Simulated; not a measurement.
Minus the highest occupied eigenvalue as an estimate of the ionisation energy, Au60+ to Au78+. The LB94 potential has the -1/r tail that LDA and GGA lack but no energy functional. All-electron calculation, scalar-relativistic Kohn-Sham, LB94 model potential, spin-polarised, spherical densities, finite nucleus; open shells are filled with parallel spins first (spin-orbit coupling, left out, can overturn this in heavy ions); Fermi nuclear charge, rms radius 5.4371 fm. Program: a radial shooting solver on a logarithmic mesh with Libxc functionals.

| species | configuration | HOMO | -e(HOMO) (eV) | <r> (bohr) | IE, NIST (eV) | kind |
|---|---|---|---|---|---|---|
| Au60+ | [Ar] 3d1 | 3d up | 6230.5 | 0.152 | 6305 | theory |
| Au61+ | [Ar] | 3p | 6857.8 | 0.171 | 6724 | theory |
| Au62+ | [Ne] 3s2 3p5 | 3p down | 6992.6 | 0.170 | 6854 | theory |
| Au63+ | [Ne] 3s2 3p4 | 3p down | 7127.9 | 0.169 | 6997 | theory |
| Au64+ | [Ne] 3s2 3p3 | 3p up | 7284.5 | 0.169 | 7130 | theory |
| Au65+ | [Ne] 3s2 3p2 | 3p up | 7422.1 | 0.168 | 7760 | theory |
| Au66+ | [Ne] 3s2 3p1 | 3p up | 7560.2 | 0.167 | 7910 | theory |
| Au67+ | [Ne] 3s2 | 3s | 8249.1 | 0.168 | 8210 | theory |
| Au68+ | [Ne] 3s1 | 3s up | 8393.4 | 0.168 | 8360 | theory |
| Au69+ | [Ne] | 2p | 18538.1 | 0.0630 | 18040 | theory |
| Au70+ | [He] 2s2 2p5 | 2p down | 18901.0 | 0.0627 | 18400 | theory |
| Au71+ | [He] 2s2 2p4 | 2p down | 19261.7 | 0.0623 | 18790 | theory |
| Au72+ | [He] 2s2 2p3 | 2p up | 19711.3 | 0.0619 | 19150 | theory |
| Au73+ | [He] 2s2 2p2 | 2p up | 20084 | 0.0615 | 21470 | theory |
| Au74+ | [He] 2s2 2p1 | 2p up | 20455 | 0.0612 | 21920 | theory |
| Au75+ | [He] 2s2 | 2s | 22548 | 0.0683 | 22500 | theory |
| Au76+ | [He] 2s1 | 2s up | 22909 | 0.0681 | 22868.1 | theory |
| Au77+ | [He] | 1s | 91687 | 0.0168 | 91515.8 | theory |
| Au78+ | 1s1 | 1s up | 93230 | 0.0167 | 93254.6 | theory |

Reference values: NIST Atomic Spectra Database (exp. = measured, semi-emp. = semi-empirical, theory = theoretical value adopted there). Open shells are spherical and high-spin; term and fine-structure splittings are not resolved. Spin-orbit splitting is averaged out at the scalar-relativistic level.

Timing: 19 timed runs behind this took 0.04 to 0.17 s of wall time each (median 0.11 s), on one thread (processor not recorded).
